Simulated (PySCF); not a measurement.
A series of related compounds: PtCpCl(PH3) (SMILES [PH3]->[Pt+]1234([Cl])<-[cH]5[cH]->1[cH]->2[cH-]->3[cH]->45); `N#[C][Pt+]1234(<-[PH3])<-[cH]5[cH]->1[cH]->2[cH-]->3[cH]->45`, C₆H₈NPPt; `[CH3][Pt+]1234(<-[PH3])<-[cH]5[cH]->1[cH]->2[cH-]->3[cH]->45`, C₆H₁₁PPt; PtCpBr(PH3) (SMILES [PH3]->[Pt+]1234([Br])<-[cH]5[cH]->1[cH]->2[cH-]->3[cH]->45); PtCp(SMe)(PH3) (SMILES C[S][Pt+]1234(<-[PH3])<-[cH]5[cH]->1[cH]->2[cH-]->3[cH]->45); PtCpH(PH3) (SMILES [H][Pt+]1234(<-[PH3])<-[cH]5[cH]->1[cH]->2[cH-]->3[cH]->45).

Equivalent nuclei averaged, scalar relativity only through the core potential, gas phase, one computed conformer. σ from GIAO-B3LYP/pcSseg-1 (def2-TZVP on Pt); structure optimised with PBE0-D3(BJ)/def2-SVP; PySCF.

Shifts are taken against calculated references (same method and geometry level): H3PO4 for 31P (297.42 ppm).

How does the 31P shift change along the series?

Results:


```csv
compound,change,δ (ppm),HOMO–LUMO gap (eV)
PtCpCl(PH3),base,-118.0,3.52
PtCp(CN)(PH3),anion: Cl to CN,-123.2,4.03
PtCpMe(PH3),anion: Cl to Me,-121.8,4.12
PtCpBr(PH3),anion: Cl to Br,-117.7,3.40
PtCp(SMe)(PH3),anion: Cl to SMe,-119.9,3.87
PtCpH(PH3),anion: Cl to H,-137.3,4.27
```

Pt is described by an effective core potential, so it has no shielding of its own here; spin–orbit effects on the atoms bonded to it, which can be large, are absent, and the values of these neighbours are rough. The averaged C atoms aren't alike in the static structure (σ from 51 to 104 ppm); the average presumes fast exchange among these sites.

Run times: 6 timed runs behind this (B3LYP/pcSseg-1 Pt:def2-TZVP NMR shielding; inputs of 16 to 20 atoms) took 43 s to 2.3 min of wall time each (median 1.8 min), on one thread of various Arm Neoverse and Intel Xeon processors. The hosts were shared with other jobs.
